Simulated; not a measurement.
## Ligand exchange: Sn(CH3)4 + C2H3Cl → Sn(CH3)3Cl + C3H6

Species: Sn(CH3)4 (tetramethyltin), singlet; C2H3Cl `C=CCl`, singlet; Sn(CH3)3Cl (trimethyltin chloride), singlet; C3H6 (propene) `C=CC`, singlet. The partners trade CH3 for Cl: Sn–CH3 and C–Cl bonds give way to Sn–Cl and C–CH3.

Shapes, held fixed at every level: PBE0-D4/def2-TZVP. Programs: an electronic-structure code. Electronic energies: no zero-point or thermal term.

```json
{"level": "HF/def2-SVP", "kind": "Hartree–Fock", "ΔE (kJ/mol)": "-192.5", "less CCSD(T)/def2-TZVPP": "-42.2"}
{"level": "HF/def2-TZVPP", "kind": "Hartree–Fock", "ΔE (kJ/mol)": "-181.3", "less CCSD(T)/def2-TZVPP": "-31.0"}
{"level": "BHLYP-D4/def2-TZVPP", "kind": "global hybrid", "ΔE (kJ/mol)": "-167.9", "less CCSD(T)/def2-TZVPP": "-17.6"}
{"level": "PBE0-D4/def2-TZVPP", "kind": "global hybrid", "ΔE (kJ/mol)": "-155.5", "less CCSD(T)/def2-TZVPP": "-5.2"}
{"level": "r2SCAN0-D4/def2-TZVPP", "kind": "global hybrid", "ΔE (kJ/mol)": "-161.3", "less CCSD(T)/def2-TZVPP": "-11.0"}
{"level": "wB97X-V/def2-TZVPP", "kind": "range-separated hybrid", "ΔE (kJ/mol)": "-157.5", "less CCSD(T)/def2-TZVPP": "-7.2"}
{"level": "CCSD/def2-TZVPP", "kind": "coupled cluster or CI", "ΔE (kJ/mol)": "-154.4", "less CCSD(T)/def2-TZVPP": "-4.1"}
{"level": "CCSD(T)/def2-TZVPP", "kind": "coupled cluster or CI", "ΔE (kJ/mol)": "-150.3", "less CCSD(T)/def2-TZVPP": "0.0"}
```

The highest level, CCSD(T)/def2-TZVPP, gives ΔE = -150.3 kJ/mol; the levels span -192.5 to -150.3. The column of differences is taken from that level and isn't an error. No measured value is set beside it here. For atoms past krypton def2 sets carry core potentials with scalar relativity. Outer-core shells of Sn are correlated in most correlated rows, in sets that cover them unevenly. CCSD(T)/def2-TZVPP lies outside the range of all other levels here, so it shouldn't be taken on trust.

Run times: 27 timed runs behind this (inputs of 6 to 17 atoms) took 0.35 s to 2.7 min of wall time each (median 2.8 s), on 2 to 4 threads of AMD EPYC 7R13 or Intel Xeon Platinum 8488C (where recorded), plus one NVIDIA H100 GPU for 13 of the runs. Some hosts and some GPUs were shared, and the program was a development build.
